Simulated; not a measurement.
All-electron atom: Pa+ in [Rn] 5f1 6d1 7s2 (not the ground configuration). All-electron calculation, scalar-relativistic Kohn-Sham, PBE, spin-polarised, spherical densities, finite nucleus; open shells are filled with parallel spins first (spin-orbit coupling, left out, can overturn this in heavy ions); Fermi nuclear charge, rms radius 5.6995 fm. Program: a radial shooting solver on a logarithmic mesh with Libxc functionals.

Radial electron density D(r) = 4 pi r^2 rho(r):

```
   r/bohr * D(r) (the largest magnitude, 177, reaches the edge; | marks zero)
 0.003125 |                       *
 0.003667 |                           *
 0.004304 |                              *
  0.00505 |                                  *
  0.00588 |                                    *
   0.0069 |                                      *
 0.008097 |                                        *
 0.009502 |                                        *
  0.01106 |                                       *
  0.01298 |                                     *
  0.01523 |                                   *
  0.01788 |                                   *
  0.02098 |                                    *
  0.02442 |                                       *
  0.02866 |                                            *
  0.03363 |                                                  *
  0.03947 |                                                      *
  0.04595 |                                                      *
  0.05392 |                                                   *
  0.06327 |                                              *
  0.07425 |                                           *
  0.08644 |                                            *
   0.1014 |                                                 *
    0.119 |                                                    *
   0.1397 |                                                 *
   0.1626 |                                         *
   0.1908 |                                 *
    0.224 |                               *
   0.2628 |                                   *
    0.306 |                                     *
   0.3591 |                                *
   0.4214 |                       *
   0.4945 |               *
   0.5803 |            *
   0.6755 |           *
   0.7927 |         *
   0.9303 |       *
    1.092 |    *
    1.271 |   *
    1.491 |  *
     1.75 | *
    2.054 | *
    2.391 |*
    2.806 |*
    3.293 *
    3.864 *
    4.498 *
    5.279 *
    6.195 *
     7.27 *
    8.463 *
    9.932 *
```

D(r) has 4 maxima, at r = 0.00877, 0.0431, 0.120, 0.296 bohr, and minima at 0.0176, 0.0761, 0.212 bohr, inside which lie 1.84, 10.87, 30.03 electrons.

Time and hardware: the run behind this took 0.38 s on one thread (processor not recorded).
